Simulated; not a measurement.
GeH$_{6}$O$_{2}$Si, SMILES `O[SiH2][GeH2][OH]`. The species carries charge 0 and has multiplicity 1.

| atom | x (Å) | y (Å) | z (Å) |
| --- | --- | --- | --- |
| O1 | -2.0975 | 1.2583 | 0.0787 |
| Si2 | -1.2920 | -0.1850 | 0.0614 |
| Ge3 | 1.0554 | 0.1409 | -0.2584 |
| O4 | 1.7843 | -1.4544 | 0.1136 |
| H5 | -1.9215 | 1.8572 | 0.8055 |
| H6 | -1.8659 | -0.9518 | -1.0694 |
| H7 | -1.4889 | -0.9411 | 1.3296 |
| H8 | 1.4522 | 0.5526 | -1.6952 |
| H9 | 1.6479 | 1.2034 | 0.7022 |
| H10 | 2.7260 | -1.4801 | -0.0681 |

(1) List the harmonic frequencies (cm⁻¹, unscaled) at PBE0-D4/def2-TZVP. (Best estimate.)

(2) Is this a minimum?

(3) Give the ideal-gas thermochemistry at 298.15 K and 1 bar (rigid rotor, harmonic oscillator; point group C1, symmetry number 1).

(4) And at 400, 500, 600, 800 and 1000 K?

## Answers

(1) The program gave: 36, 99, 163, 190, 219, 347, 372, 549, 658, 678, 715, 734, 830, 859, 892, 911, 930, 948, 2088, 2107, 2202, 2248, 3897, 3924.

(2) Yes, all 24 modes are real.

(3) Zero-point energy 159.1 kJ/mol; H(298) − E = 182.2 kJ/mol; entropy 369.6 J/(mol·K), of which translation 170.4, rotation 113.2, vibration 86.1; G(298) − E = 72.0 kJ/mol. Modes under 100 cm⁻¹ are hindered rotations or soft bends, so the harmonic entropy is rough.

(4) 
```csv
T (K),H − E (kJ/mol),S (J/mol/K),G − E (kJ/mol)
400,195.2,407.2,32.3
500,209.8,439.6,-10.0
600,225.6,468.4,-55.4
800,260.0,517.7,-154.2
1000,297.0,559.0,-262.0
```

Wall times of runs on this molecule (10 atoms): PBE0-D4/def2-TZVP relaxation, 42 s; PBE0-D4/def2-TZVP vibrational analysis, 96 s. They ran on 4 threads of Arm Neoverse V2. The hosts were shared, and the program was a development build.
